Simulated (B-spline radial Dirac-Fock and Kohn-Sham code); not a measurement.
## Scattering functions of Te⁴⁺

System: Te⁴⁺, configuration [Kr] 4d10 5s1 5p1 (an excited configuration).

Level of theory: Dirac-Fock densities; an atomic code on a B-spline grid. f₀ is the Fourier transform of the spherical electron density, S the Waller-Hartree incoherent function, and s = sin θ/λ. The electron scattering factor follows from the Mott-Bethe formula f_e = 0.023934 Å⁻¹·(Z − f₀)/s².

```
s (Å⁻¹)      f₀       S  f_e (Å)
      0  48.000   0.000        –
   0.05  47.495   0.580   43.129
    0.1  46.079   2.064   14.172
   0.15  43.997   3.937    8.513
    0.2  41.537   5.833    6.261
   0.25  38.935   7.631    5.003
    0.3  36.349   9.332    4.162
   0.35  33.869  10.950    3.543
    0.4  31.542  12.493    3.060
   0.45  29.400  13.965    2.671
    0.5  27.458  15.377    2.350
    0.6  24.191  18.051    1.849
    0.7  21.684  20.533    1.481
    0.8  19.774  22.781    1.205
    0.9  18.269  24.752    0.997
      1  17.004  26.445    0.838
    1.1  15.862  27.895    0.715
    1.2  14.780  29.153    0.619
    1.4  12.714  31.276    0.480
    1.6  10.823  33.061    0.385
    1.8   9.211  34.608    0.316
      2   7.931  35.960    0.264
    2.5   5.983  38.652    0.176
      3   5.038  40.624    0.125
    3.5   4.386  42.111    0.093
      4   3.784  43.251    0.072
      5   2.719  44.792    0.047
      6   1.985  45.689    0.033
```

f₀ starts at the number of electrons, 48, and has fallen to half at s ≈ 0.61 Å⁻¹. The sum of ⟨r²⟩ over the electrons is 27.89 bohr². For an ion f_e diverges as s goes to zero, because of the net charge.

Values without a named source are computed, but for edge energies of neutral atoms, which are taken from tables.
